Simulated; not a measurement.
Results of a calculation; reference values are marked as such.
Zr+, configuration [Kr] 4d2 5s0.5 5d0.5 (fractional occupations, a model configuration).

Level of theory: Dirac Kohn-Sham, PBE, spin-unpolarised, spherical densities, finite nucleus; open shells fill j = l - 1/2 first; Fermi nuclear charge, rms radius 4.2694 fm (a radial shooting solver on a logarithmic mesh with Libxc functionals).

Energy parts (eV):
part                       energy
total                  -97920.661
kinetic                101191.518
electron-nucleus      -235995.478
Hartree                 39982.119
exchange-correlation    -3098.821

Orbitals (lengths in bohr, moments of r in powers of bohr; <r^-3> diverges for s and p1/2):
| orbital | occ. | eigenvalue (eV) | <r> | <r^-3> | <1/r> |
|---|---|---|---|---|---|
| 1s1/2 | 2 | -17825.17 | 0.03707 | - | 41.26 |
| 2s1/2 | 2 | -2476.531 | 0.1623 | - | 9.341 |
| 2p1/2 | 2 | -2267.710 | 0.1387 | - | 9.315 |
| 2p3/2 | 4 | -2181.851 | 0.1430 | 2035 | 8.912 |
| 3s1/2 | 2 | -412.8317 | 0.4583 | - | 3.161 |
| 3p1/2 | 2 | -335.0886 | 0.4549 | - | 3.055 |
| 3p3/2 | 4 | -321.4202 | 0.4654 | 327.8 | 2.959 |
| 3d3/2 | 4 | -184.3771 | 0.4504 | 46.45 | 2.755 |
| 3d5/2 | 6 | -181.8803 | 0.4540 | 44.48 | 2.730 |
| 4s1/2 | 2 | -62.7734 | 1.213 | - | 1.119 |
| 4p1/2 | 2 | -41.9594 | 1.346 | - | 0.9961 |
| 4p3/2 | 4 | -40.1864 | 1.377 | 42.62 | 0.9698 |
| 4d3/2 | 2 | -11.5397 | 2.076 | 2.817 | 0.6419 |
| 4d5/2 | 0 | -11.3934 | 2.095 | 2.682 | 0.6360 |
| 5s1/2 | 0.5 | -10.9870 | 3.364 | - | 0.3827 |
| 5p1/2 | 0 | -7.2598 | 4.177 | - | 0.3060 |
| 5p3/2 | 0 | -7.0899 | 4.262 | 4.100 | 0.2994 |
| 6s1/2 | 0 | -3.8946 | 7.697 | - | 0.1671 |
| 5d3/2 | 0.5 | -3.2045 | 7.269 | 0.2490 | 0.1774 |
| 5d5/2 | 0 | -3.1915 | 7.297 | 0.2408 | 0.1769 |

The highest occupied level is 5d3/2 at -3.205 eV. The configuration is held as typed, so some empty levels lie below it. Summed over all electrons, <r^2> = 67.46 bohr^2, which gives a Langevin (diamagnetic) susceptibility term of -53.4 x 10^-6 cm^3/mol. The density falls to 0.001 e/bohr^3 at r = 4.24 bohr.

Timing: the calculation behind this took 0.16 s of wall time on one thread (processor not recorded).
